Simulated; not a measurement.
Values are calculated unless marked as measured or tabulated.
Sg II, 105 electrons, occupied as [Rn] 5f14 6d3 7s2. Code: a radial shooting solver on a logarithmic mesh with Libxc functionals. Model: scalar-relativistic Kohn-Sham, r2SCAN, spin-polarised, spherical densities, finite nucleus; open shells are filled with parallel spins first (spin-orbit coupling, left out, can overturn this in heavy ions); meta-GGA in the generalised Kohn-Sham scheme; Fermi nuclear charge, rms radius 5.97 fm (estimated from 0.836 A^(1/3) + 0.57 fm).

Radial electron density D(r) = 4 pi r^2 rho(r):

r (bohr),D(r) (e/bohr),spin D(r)
0.002663,118.4,0.000157
0.0031,130.5,0.000142
0.003638,142.2,0.000106
0.004235,151.6,0.0000436
0.00497,158.6,-0.0000630
0.005833,162.1,-0.000225
0.00679,161.6,-0.000445
0.007968,157.4,-0.000756
0.009276,150.9,-0.00113
0.01089,143.6,-0.00158
0.01277,138.7,-0.00203
0.01487,139.5,-0.00231
0.01745,148.4,-0.00217
0.02032,164.6,-0.00117
0.02384,186.6,0.00154
0.02798,207.1,0.00696
0.03257,217.6,0.0156
0.03822,214.1,0.0292
0.0445,198.7,0.0459
0.05222,179.8,0.0648
0.06128,172.4,0.0790
0.07134,182.8,0.0806
0.08372,204.3,0.0629
0.09825,215.7,0.0272
0.1144,202.4,-0.00811
0.1342,169.9,-0.0196
0.1563,145.6,0.0121
0.1834,146.2,0.0775
0.2152,161.8,0.122
0.2505,161.6,0.0996
0.294,131.8,0.0270
0.3422,92.66,-0.00118
0.4016,66.73,0.0865
0.4713,62.34,0.237
0.5487,63.83,0.273
0.6439,58.20,0.117
0.7496,46.59,-0.0738
0.8796,34.23,-0.0523
1.032,24.82,0.340
1.202,18.03,0.951
1.41,12.24,1.56
1.642,8.017,1.85
1.927,5.033,1.78
2.261,3.250,1.41
2.632,2.180,0.959
3.089,1.354,0.523
3.596,0.7570,0.236
4.22,0.3366,0.0770
4.952,0.1165,0.0171
5.765,0.03250,0.00234
6.765,0.006168,-0.00000817
7.875,0.0009054,-0.0000597

D(r) has 5 maxima, at r = 0.00617, 0.0342, 0.0982, 0.233, 0.540 bohr, and minima at 0.0136, 0.0603, 0.168, 0.453 bohr, inside which lie 1.80, 10.60, 30.23, 62.82 electrons.

The calculation behind this took 0.46 s on one thread (processor not recorded).
